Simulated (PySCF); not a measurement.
Computed with PySCF with PBE-D3(BJ)/def2-TZVP // B3LYP-D3(BJ)/def2-TZVP. Gas-phase values, no solvent. One relaxed conformer stands for a flexible species; it need not be the lowest. Excitations are Tamm–Dancoff values on a coarser integration grid. The basis has no diffuse functions, so Rydberg states are missing or too high.

Reference species (SMILES): `CBBO` (C–B–B–O torsion -95°, B–B–O–H torsion 0°) (neutral, multiplicity 1).

```yaml
T1 excitation (TDA): 3.26 eV
S1 oscillator strength: 0.005
LUMO: -2.41 eV
S1 excitation (TDA): 3.99 eV
```

Changed species: `BCOB`.

Question: Give the shifts of the T1 excitation (TDA), S1 oscillator strength, LUMO and S1 excitation (TDA).

Answer: the T1 excitation (TDA) increases by 1.02 eV, to 4.28 eV; the S1 oscillator strength is nearly the same; the LUMO falls by 0.36 eV, to -2.77 eV; the S1 excitation (TDA) goes up by 0.36 eV, to 4.35 eV.
